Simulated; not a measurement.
All-electron atom: Np73+ in [Ar] 3d2.

All-electron calculation, non-relativistic Kohn-Sham, LDA (Slater exchange, Perdew-Wang correlation), spin-unpolarised, spherical densities, point nucleus; relativity is left out, which matters for an element this heavy. Program: a radial shooting solver on a logarithmic mesh with Libxc functionals.

Energy parts (eV):
total: -549316.28
kinetic: 549257.61
electron-nucleus: -1148609.28
Hartree: 55751.11
exchange-correlation: -5715.72

Orbitals (lengths in bohr, moments of r in powers of bohr; <r^-3> diverges for s and p1/2):
orbital,occ.,eigenvalue (eV),<r^-3>,<1/r>,<r^2>
1s,2,-108589.4,-,92.41,0.0003533
2s,2,-23572.93,-,22.11,0.005326
2p,6,-23060.18,29500,22.11,0.003903
3s,2,-9515.014,-,9.266,0.02890
3p,6,-9303.317,7667,9.228,0.02597
3d,2,-8957.600,1412,9.135,0.01905
4s,0,-5099.076,-,5.017,0.09712
4p,0,-5003.979,2991,4.989,0.09283

The highest occupied level is 3d at -8957.6 eV. Virial ratio -V/T = 2.00011. Summed over all electrons, <r^2> = 0.2865 bohr^2, which gives a Langevin (diamagnetic) susceptibility term of -0.227 x 10^-6 cm^3/mol.

Run time: the run behind this took 0.05 s (wall time) on one thread (processor not recorded).
